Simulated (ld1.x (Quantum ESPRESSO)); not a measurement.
**How hard is this At (Z = 85) TM potential?**

```json
{
 "Element": "At",
 "Generator": "ld1.x (Quantum ESPRESSO) 7.5",
 "Type": "norm-conserving Troullier–Martins (Kleinman–Bylander form)",
 "Functional": "revPBE",
 "Relativity": "scalar-relativistic",
 "Frozen core": "[Xe] 4f14 5d10",
 "Valence charge": "7",
 "Reference configuration": "6s1 6p6",
 "Partial waves": "6s (bound): rc 1.85 bohr; 6d channel at 0.4 Ry: rc 1.95 bohr; 6p (bound): rc 1.90 bohr",
 "Local potential": "the p channel",
 "Core correction": "none"
}
```

The pseudo-atom Hamiltonian at the reference potential is diagonalised in spherical Bessel functions j_l(qr) that vanish at 20 bohr, with q² up to the cutoff. All-electron valence levels (Ry): 6s -1.4880, 6p -0.5325.

Problem. How do the lowest levels (Ry) of each channel move with the cutoff, and are there ghosts?

Solution.

```
cutoff (Ry)     s #1     s #2     d #1     p #1    f #1    f #2  Σ f·Δε (mRy)
          8  -1.4136  -0.0590   0.0329  -0.5134  0.1125  0.2327         189.3
         15  -1.4710  -0.0604   0.0297  -0.5265  0.1125  0.2327          53.4
         25  -1.4779  -0.0612   0.0181  -0.5297  0.1125  0.2327          27.1
         40  -1.4873  -0.0616  -0.0518  -0.5319  0.1125  0.2327           4.4
         55  -1.4876  -0.0616  -0.8144  -0.5324  0.1125  0.2327           1.5
         80  -1.4880  -0.0616  -3.7451  -0.5325  0.1125  0.2327           0.3
        400  -1.4880  -0.0616  -4.8921  -0.5325  0.1125  0.2327           0.0
```

Result: ghost state, extra bound levels that the all-electron valence spectrum of the same l lacks: d at -66.6 eV (a true bound ghost makes a file unfit for plane-wave use); 10 mRy is reached at 35 Ry and 1 mRy at 60 Ry.

Timing: the calculation behind this took 1.5 s (wall time) on one thread (processor not recorded).
